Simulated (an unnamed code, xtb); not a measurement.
Stretching the O5–H6 bond in H5InO (SMILES O.[InH3]) (multiplicity 1 held, fragments rigid). Energies count from the point at 0.965 Å.
Geometry at that point (charge 0, multiplicity 1):
```xyz
7

In    -0.3610     0.1731    -0.0544
H     -0.8208     0.5118     1.5789
H      0.3686     1.4174    -1.0291
H     -0.9457    -1.2646    -0.8430
O      1.8359    -0.8736     0.3755
H      2.5385    -0.3857    -0.0707
H      1.8590    -1.7723     0.0255
```

R- and RO- levels are restricted; in cc, def2 and unpolarised 6-31G sets they are followed outwards from rest. Levels need not reach the same state.

Codes used: the unnamed code with Gaussian orbitals; xtb for the GFN methods. Values without a source in brackets are computed. In def2 rows elements past Kr take small-core potentials, without spin–orbit coupling. The GFN methods have no spin term and hold the electronic entropy of 300 K.

### Question
One of these levels gives 142.86 kcal/mol for the energy at R = 3.087 Å. Which one is it?
A. GFN2-xTB
B. R-wB97X-V/def2-TZVPP
C. R-B3LYP/def2-TZVPP
D. R-PBE/def2-TZVPP

### Answer
D, R-PBE/def2-TZVPP. The others give 122.08 (GFN2-xTB), 160.10 (R-B3LYP/def2-TZVPP), 188.04 (R-wB97X-V/def2-TZVPP)

Doubts at one or more of the structures used: a restricted determinant that unrestricted orbitals would lower (R-PBE/def2-TZVPP, R-B3LYP/def2-TZVPP, R-wB97X-V/def2-TZVPP).
